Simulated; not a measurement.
BMe2(k2-BH4) (C2H10B2). Charge 0, multiplicity 1. Geometry PBE0-D4/def2-SVP.

Cartesian coordinates in Å:
```
B -0.0141 0.0601 -0.0171
C 1.1580 1.0595 -0.3773
H 1.0219 1.4499 -1.3998
H 2.1628 0.6183 -0.3109
H 1.1247 1.9372 0.2898
C -1.5271 0.5194 -0.0643
H -1.7815 0.8801 -1.0750
H -1.6837 1.3762 0.6123
H -2.2455 -0.2670 0.2085
B 0.3793 -1.6226 0.4536
H 1.5345 -1.9667 0.4876
H -0.5183 -2.3796 0.7277
H 0.1396 -1.1106 -0.7162
H 0.2494 -0.5541 1.1813
```

(1) Estimate the orbital energies around the gap (eV) with PBE-D4/def2-TZVP, PBE-D4/def2-TZVPD, BLYP-D4/def2-TZVP, r2SCAN-D4/def2-TZVP, PBE0-D4/def2-SVP.

Answers

(1) 
```
orbital  PBE-D4/def2-TZVP  PBE-D4/def2-TZVPD  BLYP-D4/def2-TZVP  r2SCAN-D4/def2-TZVP  PBE0-D4/def2-SVP
 HOMO−9            -15.33             -15.34             -15.18               -16.06            -17.25
 HOMO−8            -10.95             -10.96             -10.84               -11.34            -12.40
 HOMO−7            -10.52             -10.53             -10.39               -10.99            -12.09
 HOMO−6             -9.89              -9.89              -9.78               -10.31            -11.37
 HOMO−5             -9.66              -9.66              -9.54               -10.04            -11.14
 HOMO−4             -9.26              -9.27              -9.17                -9.63            -10.69
 HOMO−3             -9.00              -9.01              -8.93                -9.33            -10.30
 HOMO−2             -8.30              -8.31              -8.22                -8.64             -9.69
 HOMO−1             -8.10              -8.11              -8.02                -8.40             -9.43
   HOMO             -7.47              -7.49              -7.41                -7.78             -8.81
   LUMO             -1.34              -1.36              -1.15                -0.98             -0.25
 LUMO+1             -0.15              -0.63              -0.13                 0.51              1.58
 LUMO+2              1.21               0.40               1.21                 1.90              2.57
 LUMO+3              1.35               0.43               1.32                 2.20              3.08
 LUMO+4              1.69               0.79               1.71                 2.39              3.09
 LUMO+5              1.73               1.18               1.78                 2.64              3.57
```

Wall times with 14 atoms in the input: PBE0-D4/def2-SVP single point, 1.1 s; BLYP-D4/def2-TZVP single point, 2 s; PBE-D4/def2-TZVP single point, 2.1 s; PBE-D4/def2-TZVPD single point, 2.7 s; r2SCAN-D4/def2-TZVP single point, 3.1 s. They ran on 4 threads of AMD EPYC 7R43. Launch command: `dft run in.yaml --threads 4 --pin off --events-out ev --progress --plain --max-ram 3916MiB`. This isn't a like-for-like benchmark. The hosts were shared, so the times are rough. The program was a development build.
